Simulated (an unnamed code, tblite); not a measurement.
Cost and result up the ladder for Hf(C5H4NMe2)Cl3 (C7H10Cl3HfN) (22 atoms). Total charge 0; singlet. Geometry: PBE-D4/def2-SVP.

```tsv
atom	x (Å)	y (Å)	z (Å)
Hf1	1.286	-0.442	-1.568
C2	-0.232	0.511	0.275
N3	-0.910	-0.325	1.127
C4	-2.160	-0.921	0.685
C5	-0.214	-0.886	2.271
C6	-0.684	0.974	-1.013
C7	0.320	1.840	-1.559
C8	1.419	1.862	-0.665
C9	1.109	1.009	0.446
H10	-2.648	-1.418	1.544
H11	-2.017	-1.671	-0.127
H12	-2.853	-0.138	0.312
H13	-0.948	-1.372	2.942
H14	0.558	-1.637	1.984
H15	0.289	-0.083	2.851
H16	-1.649	0.746	-1.477
H17	0.257	2.363	-2.521
H18	2.362	2.404	-0.809
H19	1.766	0.814	1.299
Cl20	-0.346	-1.916	-2.492
Cl21	2.568	-1.860	-0.142
Cl22	2.727	0.144	-3.364
```

The unnamed code on 2 threads of AMD EPYC 7R13 on a shared host and a share (18 GiB) of an NVIDIA H100 80GB HBM3; xTB runs through tblite. Times are rough, summed over both states, and most runs start from the orbitals of an earlier one. PBE0-D4/def2-TZVP serves as the yardstick here, not as an exact answer. The other state is a doublet.

In the def2 sets Hf takes a core potential; there is no spin–orbit coupling. The xTB rows come from tblite. Single mean-field runs in def2-TZVP are fitted with def2-universal-jkfit.

Raw xTB energies of ions are shifted by several eV.

| level | functions | vertical IE (eV) | difference from PBE0-D4/def2-TZVP (eV) |
| --- | --- | --- | --- |
| GFN2-xTB | 78 | 12.19 | 4.46 |
| PBE-D4/def2-TZVP | 459 | 7.53 | -0.20 |
| GFN1-xTB | 88 | 13.37 | 5.63 |
| PBE0-D4/def2-TZVP (with forces) | 459 | 7.73 | 0.00 |
| BLYP-D4/def2-TZVP | 459 | 7.41 | -0.32 |

Question: Estimate how long each takes.

Answer: BLYP-D4/def2-TZVP 14 s; PBE-D4/def2-TZVP 22 s; PBE0-D4/def2-TZVP (with forces) 23 s. On shared hardware such times vary by a factor of up to 3.
